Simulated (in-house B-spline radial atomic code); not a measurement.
Whole-atom quantities along the 26-electron series, configuration 1s2 2s2 2p6 3s2 3p6 3d3/2(4) 3d5/2(4). Breit and QED terms are first order and not part of the total energy; the density at the nucleus is averaged over the nuclear charge. Computed with a B-spline radial code for spherical atoms: Dirac-Hartree-Fock, jj configuration that fills j = l - 1/2 first, finite nuclei.

| ion | Z | E/Z² (Eh) | Σ<r²> (bohr²) | n(0)/Z³ (bohr⁻³) | Lamb diamagnetic shielding (ppm) | repulsion over attraction | Breit energy (eV) | self-energy (eV) | vacuum polarisation (eV) |
| --- | --- | --- | --- | --- | --- | --- | --- | --- | --- |
| Pt52+ | 78 | -2.6662 | 0.58848 | 3.7621 | 8517.53 | 0.064375 | 513.09 | 463.77 | -88.785 |
| Au53+ | 79 | -2.6767 | 0.56939 | 3.9211 | 8674.21 | 0.06346 | 535.72 | 487.55 | -94.717 |
| Hg54+ | 80 | -2.6873 | 0.55114 | 4.0835 | 8833.08 | 0.062561 | 559.09 | 512.37 | -101.01 |
| Tl55+ | 81 | -2.6978 | 0.53369 | 4.26 | 8994.3 | 0.061679 | 583.21 | 538.28 | -107.7 |
| Pb56+ | 82 | -2.7085 | 0.517 | 4.4415 | 9157.91 | 0.060813 | 608.11 | 565.33 | -114.8 |
| Bi57+ | 83 | ? | ? | ? | ? | ? | ? | ? | ? |
| Po58+ | 84 | -2.7299 | 0.48569 | 4.8307 | 9492.75 | 0.059124 | 660.31 | 623.03 | -130.35 |
| At59+ | 85 | ? | ? | ? | ? | ? | ? | ? | ? |
| Rn60+ | 86 | -2.7516 | 0.45691 | 5.2336 | 9838.26 | 0.057493 | 715.85 | 685.84 | -147.84 |
| Fr61+ | 87 | -2.7626 | 0.44339 | 5.4794 | 10015.6 | 0.056695 | 744.95 | 719.32 | -157.48 |
| Ra62+ | 88 | -2.7736 | 0.4304 | 5.7285 | 10196 | 0.05591 | 774.95 | 754.28 | -167.7 |
| Ac63+ | 89 | -2.7848 | 0.41792 | 6.0347 | 10380 | 0.055135 | 805.93 | 790.8 | -178.67 |
| Th64+ | 90 | -2.7961 | 0.40592 | 6.2638 | 10566.6 | 0.054375 | 837.81 | 828.93 | -190.11 |
| Pa65+ | 91 | -2.8075 | 0.39437 | 6.6286 | 10757.9 | 0.053621 | 870.76 | 868.79 | -202.6 |
| U66+ | 92 | -2.819 | 0.38326 | 6.8565 | 10951.4 | 0.052884 | 904.63 | 910.42 | -215.45 |
| Np67+ | 93 | -2.8307 | 0.37256 | 7.2868 | 11150.6 | 0.052148 | 939.69 | 954.02 | -229.68 |
| Pu68+ | 94 | -2.8424 | 0.36225 | 7.5457 | 11351.9 | 0.05143 | 975.69 | 999.6 | -244.24 |
| Am69+ | 95 | -2.8544 | 0.35232 | 7.9296 | 11558.6 | 0.050717 | 1012.89 | 1047.28 | -260.09 |
| Cm70+ | 96 | -2.8665 | 0.34273 | 8.4272 | 11770.7 | 0.050008 | 1051.33 | 1097.16 | -277.29 |
| Bk71+ | 97 | ? | ? | ? | ? | ? | ? | ? | ? |
| Cf72+ | 98 | -2.8913 | 0.32457 | 9.3305 | 12207.7 | 0.048621 | 1131.72 | 1203.66 | -314.57 |
| Es73+ | 99 | -2.904 | 0.31595 | 9.8347 | 12434 | 0.047938 | 1173.82 | 1260.51 | -335.14 |
| Fm74+ | 100 | -2.9168 | 0.30763 | 10.339 | 12665.4 | 0.047264 | 1217.23 | 1319.95 | -356.98 |
| Md75+ | 101 | -2.9299 | 0.29958 | 10.911 | 12903 | 0.046595 | 1262.04 | 1382.17 | -380.45 |

Fill in the row of Bi57+.

E/Z² (Eh): -2.7192; Σ<r²> (bohr²): 0.50101; n(0)/Z³ (bohr⁻³): 4.635; Lamb diamagnetic shielding (ppm): 9324.05; repulsion over attraction: 0.059961; Breit energy (eV): 633.8; self-energy (eV): 593.57; vacuum polarisation (eV): -122.35.

Fill in the row of At59+.

E/Z² (Eh): -2.7407; Σ<r²> (bohr²): 0.471; n(0)/Z³ (bohr⁻³): 5.0647; Lamb diamagnetic shielding (ppm): 9664.39; repulsion over attraction: 0.0583; Breit energy (eV): 687.67; self-energy (eV): 653.78; vacuum polarisation (eV): -138.91.

Fill in the row of Bk71+.

E/Z² (Eh): -2.8788; Σ<r²> (bohr²): 0.33349; n(0)/Z³ (bohr⁻³): 8.8785; Lamb diamagnetic shielding (ppm): 11986.9; repulsion over attraction: 0.04931; Breit energy (eV): 1090.92; self-energy (eV): 1149.25; vacuum polarisation (eV): -295.37.

With what power of Z does the column «Σ<r²> (bohr²)» change over this range?

A fit of the logarithm of its size against log Z from Z = 78 to 101 has slope -2.61. Unscreened non-relativistic hydrogenic orbitals would give -2.

Timing: 24 timed runs behind this took 0.23 to 0.45 s of wall time each (median 0.38 s), on one thread (processor not recorded).
